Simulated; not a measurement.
Results of a calculation; reference values are marked as such.
All-electron atom: F IV in 1s1 2s2 2p3 (not the ground configuration). Level of theory: Dirac Kohn-Sham, B86b exchange with PBE correlation, spin-unpolarised, spherical densities, point nucleus; open shells fill j = l - 1/2 first (a radial shooting solver on a logarithmic mesh with Libxc functionals).

Radial electron density D(r) = 4 pi r^2 rho(r):

```
   r/bohr * D(r) (the largest magnitude, 6.21, reaches the edge; | marks zero)
 0.007483 |*
  0.00914 | *
  0.01116 |  *
  0.01353 |   *
  0.01652 |     *
  0.02018 |       *
  0.02465 |          *
  0.02986 |              *
  0.03648 |                   *
  0.04455 |                         *
  0.05441 |                               *
  0.06646 |                                      *
  0.08053 |                                           *
  0.09836 |                                               *
   0.1201 |                                               *
   0.1467 |                                             *
   0.1778 |                                       *
   0.2172 |                                 *
   0.2652 |                              *
    0.324 |                                *
   0.3925 |                                       *
   0.4794 |                                                *
   0.5856 |                                                      *
   0.7153 |                                                    *
   0.8667 |                                          *
    1.059 |                           *
    1.293 |             *
    1.579 |    *
    1.913 | *
    2.337 *
    2.854 *
```

D(r) has 2 maxima, at r = 0.113, 0.619 bohr, and minima at 0.276 bohr, inside which lie 1.09 electrons.

Cost: the run behind this took 0.06 s (wall time) on one thread (processor not recorded).
